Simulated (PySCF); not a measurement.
Start geometry of Cu(CO)(SiH3) (`[O+]#[C-]->[Cu][SiH3]`) from GFN2-xTB (Å):
```
atom  x, y, z in Å
Cu1    0.0381    0.1712    0.9647
C2    -0.0268    0.0106    2.7520
O3    -0.0882   -0.1596    3.8752
Si4    0.0190    0.0144   -1.3708
H5     1.2801    0.3277   -2.0869
H6    -0.9070    0.9073   -2.1106
H7    -0.3152   -1.2717   -2.0235
```

**Question.** What comes out of this run: PBE0-D3(BJ)/def2-SVP geometry optimisation, gas phase in PySCF?

**Answer.** 
```
atom  x, y, z in Å
Cu1   -0.0207   -0.0043    0.8883
C2    -0.0726    0.0034    2.7629
O3    -0.1092    0.0018    3.8904
Si4    0.0386   -0.0030   -1.4267
H5     1.3831    0.3594   -2.0013
H6    -0.9204    0.9721   -2.0584
H7    -0.2988   -1.3295   -2.0552
```

The energy falls by 12.0 kJ/mol over 11 energy and gradient evaluations, the largest force component goes from 0.0386 to 3.2e-04 Eh/bohr, and the atoms move by 0.116 Å rms after alignment. The bond that changes most is Cu1–C2 (ends: copper bonded to C and Si; carbon bonded to Cu and O), which lengthens by 0.080 Å. Bonds longer at the end by more than 0.005 Å: 4 of 6; shorter: 2. Among the angles that change most is C2–Cu1–Si4, from 170.7° to 179.7°. Rotational constants go from 75044, 1416, 1410 to 88202, 1384, 1384 MHz. The orientation of the end geometry is arbitrary; only internal coordinates are fixed.

The run used 92 basis functions and 78 SCF cycles in all. Time: 27 s. Hardware: an Arm Neoverse V2 with one thread (shared host).

Stationary, but not proved a minimum.
